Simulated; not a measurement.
Results of a calculation; reference values are marked as such.
Es67+, 32 electrons, occupied as [Ar] 3d10 4s2 4p2.

Code: a radial shooting solver on a logarithmic mesh with Libxc functionals. Model: Dirac Kohn-Sham, exchange-only PBE, spin-unpolarised, spherical densities, finite nucleus; open shells fill j = l - 1/2 first; Fermi nuclear charge, rms radius 5.85 fm (estimated from 0.836 A^(1/3) + 0.57 fm).

Energy parts (hartree):
| part | energy |
|---|---|
| total | -29944.0021 |
| kinetic | 39309.5175 |
| electron-nucleus | -73481.7296 |
| Hartree | 4602.2957 |
| exchange | -374.0856 |

Orbitals (lengths in bohr, moments of r in powers of bohr; <r^-3> diverges for s and p1/2; r(max) is where P^2 peaks):
| orbital | occ. | eigenvalue (hartree) | r(max) | <r^-3> |
|---|---|---|---|---|
| 1s1/2 | 2 | -5253.525 | 0.007067 | - |
| 2s1/2 | 2 | -1137.010 | 0.04322 | - |
| 2p1/2 | 2 | -1106.633 | 0.03010 | - |
| 2p3/2 | 4 | -901.8962 | 0.03996 | 46520 |
| 3s1/2 | 2 | -403.1556 | 0.1215 | - |
| 3p1/2 | 2 | -389.5115 | 0.1118 | - |
| 3p3/2 | 4 | -339.4487 | 0.1305 | 12520 |
| 3d3/2 | 4 | -318.7781 | 0.09941 | 2251 |
| 3d5/2 | 6 | -308.8990 | 0.1043 | 1657 |
| 4s1/2 | 2 | -198.3077 | 0.2555 | - |
| 4p1/2 | 2 | -192.2178 | 0.2491 | - |
| 4p3/2 | 0 | -174.6057 | 0.2777 | 4621 |

The highest occupied level is 4p1/2 at -5230.5 eV. The electron density at the nucleus is 1.122e+07 e/bohr^3.

The run behind this took 0.09 s of wall time on one thread (processor not recorded).
